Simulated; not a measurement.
Species: Si+. Configuration: [Ne] 3s2 3p1.

Method: Dirac Kohn-Sham, PBE, spin-unpolarised, spherical densities, finite nucleus; open shells fill j = l - 1/2 first; Fermi nuclear charge, rms radius 3.1224 fm; computed with a radial shooting solver on a logarithmic mesh with Libxc functionals.

Energy parts (hartree):
part                      energy
total                 -289.55359
kinetic                290.41886
electron-nucleus      -687.13629
Hartree                127.58439
exchange-correlation   -20.42054

Orbitals (lengths in bohr, moments of r in powers of bohr; <r^-3> diverges for s and p1/2):
| orbital | occ. | eigenvalue (hartree) | <r^-3> | <r^4> | <r> | <1/r> |
|---|---|---|---|---|---|---|
| 1s1/2 | 2 | -65.98220 | - | 0.0007206 | 0.1113 | 13.64 |
| 2s1/2 | 2 | -5.47465 | - | 0.2752 | 0.5677 | 2.583 |
| 2p1/2 | 2 | -3.87627 | - | 0.2935 | 0.5357 | 2.471 |
| 2p3/2 | 4 | -3.85246 | 47.99 | 0.2979 | 0.5379 | 2.458 |
| 3s1/2 | 2 | -0.69918 | - | 39.12 | 2.057 | 0.6593 |
| 3p1/2 | 1 | -0.42909 | - | 86.70 | 2.454 | 0.5446 |
| 3p3/2 | 0 | -0.42758 | 3.080 | 87.55 | 2.461 | 0.5430 |

The highest occupied level is 3p1/2 at -11.676 eV. For comparison, the ionisation energy in NIST's Atomic Spectra Database is 16.346 eV (measured). In exact Kohn-Sham theory the highest level is minus the ionisation energy, but local and semilocal functionals leave it too shallow, through self-interaction and a potential that decays too fast; potentials with the right tail come closer.

Beside tabulated values, note that spin-unpolarised runs miss the spin-polarisation part of the exchange energy of open shells.

Run time: the run behind this needed 0.09 s of wall time on one thread (processor not recorded).
